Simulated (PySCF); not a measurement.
**Quadrupole couplings in Hf(C5H4NH2)Cl3, C5H6Cl3HfN**

Bonds: Hf1-C2, Hf1-C4, Hf1-C5, Hf1-C6, Hf1-C7, Hf1-Cl14, Hf1-Cl15, Hf1-Cl16, C2-N3, C2-C4, C2-C7, C4-C5, C5-C6, C6-C7. N3 carries H8, H9; C4 carries H10; C5 carries H11; C6 carries H12; C7 carries H13.

Level of theory for the field gradients with picture change: PBE0/pcSseg-1 (x2c-TZVPall-2c with s functions decontracted on Hf, pcSseg-1 with s functions decontracted on Cl), spin–orbit X2C-1e with SNSO screening, isolated molecule, Gaussian nuclear model, PBE0-D3(BJ)/def2-SVP geometry (PySCF 2.14.0).

Quadrupole moments (barn): 177Hf 3.37, 35Cl -0.08165, 14N 0.02044. Density functionals give field gradients at transition metals only roughly, most of all for d10 centres.

Q: Give Vzz, the asymmetry η and eQq/h.

A: 
| nucleus | atoms | Vzz (au) | η | eQq/h (MHz) |
| --- | --- | --- | --- | --- |
| 177Hf | Hf1 | 0.964 | 0.13 | 763.1 |
| 35Cl | Cl14/Cl15/Cl16 | 0.794 | 0.39 | -15.23 |
| 14N | N3 | -1.147 | 0.15 | -5.51 |

Q: Where would the pure NQR of 35Cl at Cl14/Cl15/Cl16 lie?

A: I = 3/2: ν = ½|eQq/h|(1 + η²/3)^½ = 8 MHz, an estimate for the free molecule; solids mostly lie some per cent lower.

Q: What do the heavy atoms' gradients become without picture change?

A: 
```csv
atoms,with picture change,without
Hf1,0.964,1.028
```

Vzz in au. Without picture change the untransformed operator acts on decoupled orbitals, whose amplitude near the nucleus is too large.

Cost: the PySCF run behind this (16 atoms in its input) needed 41 min (wall time) on one thread of Arm Neoverse N1, with a peak memory of 2.9 GiB. The host was shared with other jobs.
